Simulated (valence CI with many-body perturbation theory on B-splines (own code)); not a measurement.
# Hyperfine factors and g values of Th76+

Computed by valence CI with perturbative core correlation (CI+MBPT): four valence electrons over a frozen Dirac-Fock core [Ne], a basis of 11 s, 11 p, 10 d, 8 f, 5 g, 2 h functions for each j, with the one-electron correlation potential Σ1, the two-electron term Σ2, the three-electron term Σ3, Breit, model QED; selected CI, second order for the rest, scaled by the run's own slope (own B-spline code, finite nucleus).

No measured spectrum was set against this ion. As an estimate, large intervals hold to a few tenths of a per cent, small ones and those within an open d or f shell to about a per cent. Among the levels kept, up to 600 cm⁻¹ of a level comes from second order outside the variational space, and about a tenth of that is noise between levels of different J, which matters for small intervals.

A/g_I is the dipole constant over the nuclear g factor μ/I (μ in nuclear magnetons, uniformly magnetised nucleus), B/Q the quadrupole constant per barn. Both hold the static response of the core; the bare values leave it out. Large factors of s and p1/2 electrons are usually good to 5 to 10 %; those of open d and f shells near neutrality can be off by tens of per cent, and small factors of p3/2, d and f electrons come from cancelling terms and can be off by a factor of two or in sign, in half-filled shells by more. B is blank for J = 1/2, where it vanishes, and for nearly pure S terms. Energies count from the lowest level. Levels with J = 0 are left out.

Levels are named by their leading jj configuration (3d3/2^4 stands for four electrons in 3d with j = 3/2), which in mixed levels can hold well under half, so a name can repeat and another be missing. Letters in brackets count levels of one name in rising energy.

```csv
Level,E (× 10³ cm⁻¹),g,A/g_I (MHz),A/g_I bare,B/Q (MHz/b),B/Q bare
(3s^2 3p1/2 3p3/2) J=1,7424.9,1.482,-854000,-836000,455000,450000
(3s^2 3p1/2 3p3/2) J=2,7515.9,1.148,1710000,1690000,872000,863000
(3s 3p1/2^2 3p3/2) J=2,9324.1,1.490,4180000,4110000,869000,860000
(3s 3p1/2^2 3p3/2) J=1,9576.4,1.041,-2850000,-2780000,409000,405000
(3s^2 3p1/2 3d3/2) J=2,9700.1,0.749,1590000,1580000,189000,193000
(3s^2 3p1/2 3d3/2) J=1,10206,0.895,-1670000,-1630000,176000,176000
(3s^2 3p1/2 3d5/2) J=2,11529,1.273,-764000,-745000,140000,142000
(3s^2 3p1/2 3d5/2) J=3,11551,1.093,1000000,991000,154000,157000
(3s 3p1/2^2 3d3/2) J=1,11647,0.457,-3640000,-3560000,80500,82500
(3s 3p1/2^2 3d3/2) J=2,11727,1.099,4080000,4010000,157000,161000
(3s 3p1/2^2 3d5/2) J=3,13429,1.325,2690000,2650000,149000,152000
(3s 3p1/2^2 3d5/2) J=2,13576,1.031,-2500000,-2440000,121000,124000
(3s^2 3p3/2^2) J=2,15021,1.308,438000,435000,37000,36500
(3s 3p1/2 3p3/2^2) J=2 [a],16630,1.518,2480000,2440000,103000,102000
(3s 3p1/2 3p3/2^2) J=3,16834,1.303,3680000,3620000,37700,37500
(3s 3p1/2 3p3/2^2) J=2 [b],17068,1.091,516000,514000,-18300,-17800
(3s 3p1/2 3p3/2^2) J=1 [a],17092,1.249,2400000,2370000,-587000,-581000
(3s 3p1/2 3p3/2^2) J=1 [b],17228,1.320,3220000,3170000,515000,509000
(3s^2 3p3/2 3d3/2) J=3,17514,1.064,454000,454000,1020000,1020000
(3s^2 3p3/2 3d3/2) J=1,17606,1.118,590000,587000,-461000,-457000
(3s^2 3p3/2 3d3/2) J=2,17616,1.050,-106000,-95500,-52800,-52300
(3s 3p1/2 3p3/2 3d3/2) J=2 [a],18779,1.111,974000,965000,-49900,-49400
(3s 3p1/2 3p3/2 3d3/2) J=1 [a],18857,1.099,1380000,1370000,-411000,-408000
(3s^2 3p3/2 3d5/2) J=4,18887,1.230,219000,222000,1100000,1090000
(3s 3p1/2 3p3/2 3d3/2) J=3 [a],18917,1.109,2360000,2330000,351000,349000
(3s^2 3p3/2 3d5/2) J=2,18998,1.207,135000,139000,-590000,-582000
(3p1/2^2 3p3/2^2) J=2,19046,1.227,1690000,1670000,-51900,-52500
(3s 3p1/2 3p3/2 3d3/2) J=4,19100,1.130,2890000,2840000,956000,951000
(3s^2 3p3/2 3d5/2) J=3,19203,1.205,235000,237000,-71000,-67200
(3s 3p1/2 3p3/2 3d3/2) J=2 [b],19234,0.905,1910000,1890000,-321000,-316000
(3s^2 3p3/2 3d5/2) J=1,19319,1.068,-84300,-75300,147000,146000
(3s 3p1/2 3p3/2 3d3/2) J=3 [b],19322,1.186,2250000,2220000,751000,745000
(3s 3p1/2 3p3/2 3d3/2) J=1 [b],19370,1.569,5990000,5890000,319000,317000
(3s 3p1/2 3p3/2 3d3/2) J=3 [c],19404,0.985,622000,620000,763000,759000
```

Take the isotope of mass number 229, with I = 5/2, μ = 0.46 μN and Q = 3.11 b. What is the hyperfine structure of (3s^2 3p1/2 3d5/2) J=2?

From the table A = -141000 MHz, B = 436000 MHz. Shifts from the centre of gravity in MHz: F = 1/2: 1290000, F = 3/2: 884000, F = 5/2: 314000, F = 7/2: -256000, F = 9/2: -596000.

Cost: the calculation behind this took 3.5 min on one thread of Arm Neoverse N1. The host was shared, so the time is rough.
